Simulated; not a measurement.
BrClGeH₂O, SMILES `[OH][GeH]([Cl])[Br]`. Charge 0, multiplicity 1.

Z-matrix (Å, degrees):
```
Ge
Cl 1 2.139
Br 1 2.292 2 107.2
O 1 1.753 2 109.5 3 119.2
H 1 1.523 2 110.8 3 -121.9
H 4 0.961 1 113.5 2 -60.5
```

Task: List the harmonic frequencies (cm⁻¹, unscaled) at PBE0-D4/def2-TZVP. (Best estimate.)

Result: Computed: 125, 148, 200, 246, 315, 432, 693, 702, 747, 944, 2227, 3882.

Task: Is this a minimum?

Result: Yes, all 12 modes are real.

Task: Give the ideal-gas thermochemistry at 298.15 K and 1 bar (rigid rotor, harmonic oscillator; point group C1, symmetry number 1).

Result: Zero-point energy 63.8 kJ/mol; H(298) − E = 82.7 kJ/mol; entropy 348.7 J/(mol·K), of which translation 175.3, rotation 119.8, vibration 53.6; G(298) − E = -21.2 kJ/mol.

Task: And at 400, 500, 600, 800 and 1000 K?

Result: 
| T (K) | H − E (kJ/mol) | S (J/mol/K) | G − E (kJ/mol) |
| --- | --- | --- | --- |
| 400 | 92.3 | 376.2 | -58.2 |
| 500 | 102.4 | 398.7 | -97.0 |
| 600 | 113.0 | 418.0 | -137.8 |
| 800 | 135.2 | 449.9 | -224.8 |
| 1000 | 158.2 | 475.6 | -317.4 |

Wall times of runs on this molecule (6 atoms): PBE0-D4/def2-TZVP relaxation, 29 s; PBE0-D4/def2-TZVP vibrational analysis, 1.7 min. They ran on 4 threads of Arm Neoverse V1. The hosts were shared, so the times are rough. The program was a development build.
